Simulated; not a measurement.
Correlation energies from several functionals, in hartree. Species: Zn23+ [He] 2s2 2p3; Xe [Xe]; Ag+ [Kr] 4d10; Sc3+ [Ar]; Rg [Rn] 5f14 6d10 7s1. Calculated with a radial shooting solver on a logarithmic mesh with Libxc functionals: non-relativistic Kohn-Sham, r2SCAN, spin-polarised, spherical densities, point nucleus; meta-GGA in the generalised Kohn-Sham scheme. Every spin shell is full or empty, so the densities are truly spherical. Functionals are evaluated on that one density, not self-consistently.

functional     Zn23+       Xe      Ag+      Sc3+       Rg
PW92        -0.73843  -5.1786  -4.4129   -1.5510  -12.087
VWN5        -0.74140  -5.2005  -4.4324   -1.5583  -12.133
PZ          -0.72543  -5.1792  -4.4105   -1.5480  -12.104
Chachiyo    -0.71729  -5.1112  -4.3536   -1.5252  -11.968
PBE         -0.22380  -2.9187  -2.4601  -0.75501  -7.3524
LYP         -0.27734  -2.7451  -2.3448  -0.80217  -6.1978
P86         -0.37294  -3.3098  -2.7811  -0.86196  -8.2142
TPSS        -0.22963  -2.9207  -2.4620  -0.75943  -7.3457
revTPSS     -0.23426  -2.9562  -2.4911  -0.77462  -7.3960
Tao-Mo      -0.19762  -2.8200  -2.3749  -0.70091  -7.2239

Time and hardware: 5 timed runs behind this took 0.1 to 0.43 s of wall time each (median 0.21 s), on one thread (processor not recorded).
